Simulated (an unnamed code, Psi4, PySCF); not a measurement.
C₂H₆BFS₂ (SMILES CSB(F)SC), singlet, geometry from GFN2-xTB, atoms displaced at random by about 0.08 Å a coordinate. Base run: HF/STO-3G, gradient (PySCF).

Input for PySCF:
```python
from pyscf import gto, scf

mol = gto.M(
    atom='''
B     0.27861984    0.51270601    0.29874380
F     0.38515885    1.65716570    0.57009664
S    -0.99841264    0.00915766   -1.01788404
C    -1.66905470    1.66151491   -1.44891440
H    -2.13375705    2.12490028   -0.48861013
H    -2.33908003    1.47087445   -2.07202266
H    -0.87988329    2.23523544   -1.85242353
S     1.41742502   -0.67549676    1.27408786
C     0.75664791   -2.33000749    0.48994164
H    -0.36050833   -2.54097260    0.68934162
H     1.32351547   -3.19681353    0.77237990
H     0.79946128   -2.18635070   -0.70634997
''',
    basis='sto-3g',
    verbose=3,
)

mf = scf.RHF(mol)
mf.kernel()
g = mf.nuc_grad_method()
grad = g.kernel()
```

Programs used: unnamed code, Psi4, PySCF; a row that names a program was run with it.

The coordinate followed is z of atom 7.

The base run was repeated with changes; each row names its change, and settings that it needs were set with it.

```json
[
 {"change": "base", "dE/dx (Eh/bohr)": "0.009541", "net force (Eh/bohr)": "0.000000"},
 {"change": "code = psi4", "dE/dx (Eh/bohr)": "0.009546", "net force (Eh/bohr)": "0.000000"},
 {"change": "finite difference step (bohr) = 0.2; conv_tol = 1e-11", "dE/dx (Eh/bohr)": "0.008721", "net force (Eh/bohr)": "-"},
 {"change": "finite difference step (bohr) = 1e-5; conv_tol = 1e-11", "dE/dx (Eh/bohr)": "0.009540", "net force (Eh/bohr)": "-"},
 {"change": "density fitting = on", "dE/dx (Eh/bohr)": "0.009546", "net force (Eh/bohr)": "0.000000"},
 {"change": "conv_tol = 1e-6", "dE/dx (Eh/bohr)": "0.009540", "net force (Eh/bohr)": "0.000000"},
 {"change": "finite difference step (bohr) = 1e-4; conv_tol = 1e-11", "dE/dx (Eh/bohr)": "0.009540", "net force (Eh/bohr)": "-"},
 {"change": "finite difference step (bohr) = 0.01; conv_tol = 1e-11", "dE/dx (Eh/bohr)": "0.009538", "net force (Eh/bohr)": "-"},
 {"change": "finite difference step (bohr) = 0.05; conv_tol = 1e-11", "dE/dx (Eh/bohr)": "0.009489", "net force (Eh/bohr)": "-"},
 {"change": "conv_tol = 1e-4", "dE/dx (Eh/bohr)": "0.009525", "net force (Eh/bohr)": "0.000000"},
 {"change": "code = unnamed", "dE/dx (Eh/bohr)": "0.009540", "net force (Eh/bohr)": "0.000000"},
 {"change": "density fitting = on; auxbasis_response = off", "dE/dx (Eh/bohr)": "0.009563", "net force (Eh/bohr)": "0.001475"}
]
```

The net force is zero for an exact gradient.
